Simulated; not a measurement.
Reactions of CH6FGaSi, SMILES `F[CH]([SiH3])[GaH2]`.

Program: an electronic-structure code. Geometries: PBE0-D4/def2-TZVP. ΔE: electronic, gas phase. CBS: MP2 limit from def2 TZ/QZ plus the TZ coupled-cluster correction, frozen cores. This one scheme is used for every species. Elements past krypton have def2 core potentials. For Ga, Ge, Sn outer-core shells are correlated without core-valence functions, which leaves a few kJ/mol of doubt a bond. Scalar relativity is left out up to krypton. One conformer a species, not always the lowest. Close contacts that the SMILES don't draw, and that count in the energies: Ga···O 2.20 Å in `O[Si](O)(O)[O][GaH2]`.

Q: Order these by ΔE at CCSD(T)/CBS, lowest first. (Best estimate.)
A. `F[CH]([SiH3])[GaH2]` + orthosilicic acid → `O[Si](O)(O)[O][GaH2]` + `FC[SiH3]`
B. `F[CH]([SiH3])[GaH2]` + `C[CH](Cl)[SnH3]` → `F[CH]([GaH2])[SiH2]Cl` + `C[CH2][SnH3]`
C. `F[CH]([SiH3])[GaH2]` + `[OH][Ge]([OH])([F])[Cl]` → `[OH][Ge]([OH])([SiH3])[Cl]` + `F[CH](F)[GaH2]`
D. `F[CH]([SiH3])[GaH2]` + silanol → `[SiH3][O][GaH2]` + `FC[SiH3]`
E. `F[CH]([SiH3])[GaH2]` + `CSS` → `[SH][GaH2]` + `CSC(F)[SiH3]`
F. `F[CH]([SiH3])[GaH2]` + `CC(F)BF` → `CC([SiH3])BF` + `F[CH](F)[GaH2]`
G. `F[CH]([SiH3])[GaH2]` + `PP` → `P[PH][GaH2]` + `FC[SiH3]`
H. `F[CH]([SiH3])[GaH2]` + `B1CO1` → `[GaH2][CH]1BO1` + `FC[SiH3]`

A: B (-37.6 kcal/mol), E (-28.7 kcal/mol), A (-26.2 kcal/mol), D (-23.6 kcal/mol), G (-16.1 kcal/mol), F (-8.4 kcal/mol), H (-2.4 kcal/mol), C (+23.8 kcal/mol).

Largest T1 diagnostic: 0.016, for `B1CO1`.

Wall times of runs on species here (5 to 13 atoms): PBE0-D4/def2-TZVP relaxation (21 runs), 6 s to 2.8 min each on 2 to 4 threads, plus one NVIDIA H100 GPU for 2 of the runs; PBE0-D4/def2-TZVP vibrational analysis (16 runs), 17 s to 4.1 min each on 2 to 4 threads, plus one NVIDIA H100 GPU for one of the runs. They ran on various AMD EPYC, Arm Neoverse and Intel Xeon processors (where recorded). Some hosts and some GPUs were shared with other jobs. The program was a development build.
